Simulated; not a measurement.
Reactions of C2H8NSb (`[CH3][SbH][CH2]N`).

Calculated with an electronic-structure code (gas phase, PBE0-D4/def2-TZVP geometries, no zero-point term in ΔE). CBS: MP2 limit from def2 TZ/QZ plus the TZ coupled-cluster correction, frozen cores. This one scheme is used for every species, atoms too. Functionals use def2-TZVPP. B3LYP here is the variant with VWN-RPA as its local correlation; programs differ in this. Open shells (•) are unrestricted, without spin–orbit coupling. Spin–orbit coupling would lower the free atoms: a little for C. def2 core potentials past Kr. For Sb outer-core shells are correlated without core-valence functions, so the limit isn't a true one: a few kJ/mol of doubt a bond, and 10 to 20 or more in all where bonds break to atoms. One conformer a species, not always the lowest.

```tsv
reaction	CCSD(T)/CBS(def2) (kJ/mol)
`[CH3][SbH][CH2]N` → `[CH2]N`• + `[CH3][SbH]`•	222
`[CH3][SbH][CH2]N` → `[CH2]` (triplet) + `[CH3][SbH][NH2]`	384
`[CH3][SbH][CH2]N` → `CC[NH][SbH2]`	5
`[CH3][SbH][CH2]N` + `C=O` → `N[CH2][SbH][CH]=O` + CH₄	-18
`[CH3][SbH][CH2]N` + CH₃SH → `C[S][SbH][CH3]` + CH₃NH₂	-76
`[CH3][SbH][CH2]N` + H₂O → `[CH3][SbH][OH]` + CH₃NH₂	?
`[CH3][SbH][CH2]N` + `CCO` → `CC[O][SbH][CH3]` + CH₃NH₂	?
`[CH3][SbH][CH2]N` → 2 C• + 8 H• + N• + Sb•	4018
`[CH3][SbH][CH2]N` + H₂O → `[CH3][SbH][CH2]O` + NH₃	23
`[CH3][SbH][CH2]N` + H–F → `NCF` + `[CH3][SbH2]`	?
```

(1) Fill in the missing values. (Estimate.)

Largest T1 diagnostic: 0.016, for `[CH2]N`•.

Results:

(1) The calculation gave: `[CH3][SbH][CH2]N` + H₂O → `[CH3][SbH][OH]` + CH₃NH₂: -27.6 kJ/mol; `[CH3][SbH][CH2]N` + `CCO` → `CC[O][SbH][CH3]` + CH₃NH₂: -35.4 kJ/mol; `[CH3][SbH][CH2]N` + H–F → `NCF` + `[CH3][SbH2]`: +24.2 kJ/mol.

Wall times of runs on species here (2 to 14 atoms): PBE0-D4/def2-TZVPP single point (21 runs), 0.15 to 4.1 s each on 2 to 4 threads, plus one NVIDIA H100 GPU for one of the runs; PBE0-D4/def2-TZVP vibrational analysis (15 runs), 0.8 s to 2.1 min each on 2 to 4 threads. They ran on various AMD EPYC, Arm Neoverse and Intel Xeon processors (where recorded). Some hosts and some GPUs were shared, so the times are rough. The program was a development build.
